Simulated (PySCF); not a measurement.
# Simulated absorption spectrum

C3H11NOSi3.
InChI=1S/C3H11NOSi3/c1-3-7-4(6)8-5-2/h1H,7-8H2,2,6H3

The calculation used TDDFT CAM-B3LYP/def2-SVPD, vertical, gas phase, core orbitals frozen in the response (PySCF). One conformer (not necessarily the lowest) at the PBE0-D3(BJ)/def2-SVP geometry, without solvent, vibrations or thermal averaging. Torsions of this conformer, `[CH:1]#[C:2][SiH2:3][N:4]([SiH3:5])[SiH2:6][O:7][CH3:8]`: C2–Si3–N4–Si5 122°, Si3–N4–Si6–O7 -20°, N4–Si6–O7–C8 133°.

Each state is given a Gaussian of 0.5 eV full width at half maximum, with ε(max) = 2.175×10⁸ f / Δν̃ (Δν̃ the width in cm⁻¹). The cross-section is σ = 3.8235×10⁻²¹ ε cm², given in Mb (10⁻¹⁸ cm²). The width is an assumption, not a result. The curve ends short of the highest state used, and states not computed would add to its high-energy end.

```tsv
λ (nm)	σ (Mb)
171.8	8.82
174.1	7.78
176.5	6.12
178.8	4.34
181.2	2.76
183.5	1.78
185.9	1.30
188.2	1.19
190.6	1.23
192.9	1.28
195.3	1.27
197.6	1.18
200.0	1.02
202.3	0.84
204.7	0.64
207.0	0.46
209.4	0.31
211.7	0.20
214.1	0.12
216.4	0.07
218.8	0.04
221.1	0.02
223.5	0.01
225.8	0.01
228.2	0.00
230.5	0.00
232.9	0.00
235.2	0.00
237.6	0.00
239.9	0.00
```

Q: Where are the band maxima, and which computed states make them?

A: 194 nm (6.40 eV), ε about 340, made up of S2 (28%) and S4 (63%) (ε in L mol⁻¹ cm⁻¹; maxima over ε = 5, shares over 10%). At its high-energy end, 7.22 eV, the curve is still rising (ε about 2300, from S6 and S7). The states used: S1 5.92 eV (f 0.0002); S2 6.20 eV (f 0.0026); S3 6.27 eV (f 0.0006); S4 6.48 eV (f 0.0042); S5 7.01 eV (f 0.0060); S6 7.19 eV (f 0.030); S7 7.53 eV (f 0.015); S8 7.58 eV (f 0.0075); S9 7.71 eV (f 0.027); S10 7.82 eV (f 0.018).

Q: On this curve, what absorbance would a 10⁻⁴ mol/L sample give at 222 nm over a 1 cm path?

A: 222 nm is 5.585 eV, where ε is about 5 L mol⁻¹ cm⁻¹, so A = ε c l ≈ 0.0005 (Beer–Lambert, with the gas-phase spectrum and the assumed width).

Q: Coming from long wavelengths, where does ε first pass 100 L mol⁻¹ cm⁻¹?

A: At about 208 nm (5.96 eV), 0.04 eV above S1.

Q: What would ε be at 6.40 eV, the highest of these maxima, with half the width (0.25 eV)?

A: About 423 L mol⁻¹ cm⁻¹ against 336, a factor of about 1.3; a lone state at its own centre would give exactly 2.

The vertical ionisation energy (ΔSCF) is 9.43 eV, 1.61 eV above S10.

Time and hardware: the TDDFT CAM-B3LYP/def2-SVPD run behind this (19 atoms in its input) needed 15 min on one thread of Arm Neoverse N1, with a peak memory of 1.4 GiB. The host was shared with other jobs.
